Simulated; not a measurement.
Reactions of `CCB(C)O`.

Program: an electronic-structure code. Geometries: PBE0-D4/def2-TZVP. ΔE: electronic, gas phase. CCSD(T)/CBS adds triple-zeta CCSD(T) − MP2 to the extrapolated MP2 energy (def2 sets, frozen cores). This one scheme is used for every species. DFT in def2-TZVPP. Triplets are unrestricted, without spin–orbit coupling. def2 core potentials past Kr. For Br, Ge, I outer-core shells are correlated without core-valence functions, which leaves a few kJ/mol of doubt a bond. Scalar relativity is left out up to krypton. One conformer a species, not always the lowest.

```json
{"reaction": "`CCB(C)O` + `C[O][GeH2][OH]` → `CBCC` + `C[O][GeH]([OH])[OH]`", "CCSD(T)/CBS(def2) (eV)": "0.92"}
{"reaction": "`CCB(C)O` + CH₃SH → `CCSC` + `CBO`", "CCSD(T)/CBS(def2) (eV)": "?"}
{"reaction": "`CCB(C)O` + `CB(N)O` → `CNB(C)O` + `CCBO`", "CCSD(T)/CBS(def2) (eV)": "0.98"}
{"reaction": "`CCB(C)O` + `OCS` → `CB(O)SCO` + ethane", "CCSD(T)/CBS(def2) (eV)": "-0.83"}
{"reaction": "`CCB(C)O` + H₂ → `CBO` + ethane", "CCSD(T)/CBS(def2) (eV)": "?"}
{"reaction": "`CCB(C)O` → `[CH2]` (triplet) + `CB(C)O`", "CCSD(T)/CBS(def2) (eV)": "4.43"}
{"reaction": "`CCB(C)O` + `I[SiH]1CO1` → `CB(O)[SiH]1CO1` + `CCI`", "CCSD(T)/CBS(def2) (eV)": "1.50"}
{"reaction": "`CCB(C)O` + `FB([SiH3])Br` → `CCB(C)[SiH3]` + `OB(F)Br`", "CCSD(T)/CBS(def2) (eV)": "0.14"}
{"reaction": "`CCB(C)O` → `BOC(C)C`", "CCSD(T)/CBS(def2) (eV)": "?"}
{"reaction": "`CCB(C)O` + BH₃ → `BB(C)CC` + H₂O", "CCSD(T)/CBS(def2) (eV)": "1.55"}
```

Task: Fill in the missing values. (Estimate.)

Result: Computed: `CCB(C)O` + CH₃SH → `CCSC` + `CBO`: +0.40 eV; `CCB(C)O` + H₂ → `CBO` + ethane: -0.21 eV; `CCB(C)O` → `BOC(C)C`: +1.15 eV.

Largest T1 diagnostic: 0.015, for `CB(O)[SiH]1CO1`.

Wall times of runs on species here (2 to 16 atoms): PBE0-D4/def2-TZVPP single point (26 runs), 0.05 to 6 s each on 2 to 4 threads, plus one NVIDIA H100 GPU for one of the runs; PBE0-D4/def2-TZVP vibrational analysis (22 runs), 0.15 s to 4.4 min each on 2 to 4 threads. They ran on various AMD EPYC, Arm Neoverse and Intel Xeon processors (where recorded). Some hosts and some GPUs were shared with other jobs. The program was a development build.
